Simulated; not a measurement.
Consider the redistribution: `C[Te]B(O)O` + `CO[SiH](N)F` → `C[Te][SiH](N)F` + `COB(O)O`.

Calculated with an electronic-structure code (gas phase, PBE0-D4/def2-TZVP geometries, no zero-point term in ΔE). CBS: MP2 limit from def2 TZ/QZ plus the TZ coupled-cluster correction, frozen cores. Elements past krypton have def2 core potentials. For Te outer-core shells are correlated without core-valence functions, which leaves a few kJ/mol of doubt a bond. One conformer a species, not always the lowest.

| species | SCS-MP2/def2-TZVPP energy (Eh) |
| --- | --- |
| `C[Te]B(O)O` | -483.56649 |
| `CO[SiH](N)F` | -560.31418 |
| `C[Te][SiH](N)F` | -752.57659 |
| `COB(O)O` | -291.31150 |

Q: Work out ΔE.

A: ΔE = (-752.57659) + (-291.31150) − (-483.56649) − (-560.31418) = -0.00742 Eh = -19.5 kJ/mol. CCSD(T)/CBS gives -23.7 kJ/mol.

Largest T1 diagnostic among the species: 0.012.

In def2-TZVPP, CCSD(T) changes the Hartree–Fock value by +4.3 kJ/mol (the triples alone add +0.6 kJ/mol) and MP2 changes it by +5.9 kJ/mol.

Wall-clock times of runs on species here: PBE0-D4/def2-TZVP vibrational analysis (3 runs), 72 s to 2.7 min each. They ran on 4 threads of Arm Neoverse V2 (where recorded). Some shared hosts; development build.
